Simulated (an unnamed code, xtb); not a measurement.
Molecule: sum formula SnOBr, charge 0, multiplicity 2. It need not be the lowest isomer of its formula. SMILES: [O]=[Sn][Br]

Atoms: Sn1, O2, Br3. Bonds: Sn1-O2, Sn1-Br3.

Optimised bond lengths (Å) and angles (degrees) at several levels: GFN-FF with xtb; GFN2-xTB with xtb; HF/def2-TZVP with the unnamed code; PBE/def2-TZVP with the unnamed code; r2SCAN/def2-TZVP with the unnamed code. Each is a local optimisation. The HF, PBE and r2SCAN runs were unrestricted and started from the same B3LYP-D3(BJ)/def2-TZVP geometry. HF and r2SCAN stayed close to it, while PBE moved to a much shorter Sn-O bond and a much wider angle, so the columns need not describe the same minimum or the same electronic state of this radical.

```csv
coordinate,GFN-FF,GFN2-xTB,HF/def2-TZVP,PBE/def2-TZVP,r2SCAN/def2-TZVP
Sn1-O2,1.837,1.834,1.979,1.890,1.969
Sn1-Br3,2.505,2.580,2.523,2.550,2.522
O2-Sn1-Br3,101.0,113.8,93.6,118.4,94.4
```
